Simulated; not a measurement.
The structure below was handed to an optimiser as a first guess. C3H2S3 (intended: SMILES S=c1sccs1), H8 moved onto S6.

```xyz
8

S      2.5873    -0.1765     0.5975
C      1.1960    -0.1770     0.2664
S      0.2611    -1.5297    -0.0839
C     -1.2888    -0.8739    -0.3905
C     -1.3188     0.5183    -0.2660
S      0.2026     1.1751     0.1581
H     -2.1520    -1.4705    -0.6522
H      0.5125     2.5342     0.3706
```
Charge 0, spin multiplicity 1.

Question: Does this structure survive relaxation with B3LYP (VWN5)-D3(BJ)/def2-TZVP, restricted as run, and what comes out?

Answer: After 17 energy evaluations the energy has fallen by 68.0 kcal/mol and it keeps the bonding that the shown geometry already has, which is not the intended one. The end point (C1): minimum.

Final geometry:
Bond lengths (Å): S1–C2 1.618, C2–S3 1.703, C2–S6 1.914, S3–C4 1.838, C4–C5 1.331, C4–H7 1.083, C5–S6 1.715, S6–H8 1.350; angles (°): S1–C2–S3 132.3, S1–C2–S6 122.5, S3–C2–S6 105.1, C2–S3–C4 98.6, S3–C4–C5 122.5, S3–C4–H7 111.3, C5–C4–H7 126.2, C4–C5–S6 108.8, C2–S6–C5 104.0, C2–S6–H8 95.8, C5–S6–H8 102.5.

Another start of this set ends 73.7 kcal/mol lower at this level (the intended structure, SMILES S=c1sccs1; C2v). Bonds are judged by distance (1.2 times the sum of covalent radii, 1.32 for bridging hydrogen, 1.5 where pieces are held stiffly; atoms across a flat four-ring of two O, N, S or halogen bridges, and doubly bridged s-block atoms, are not joined).
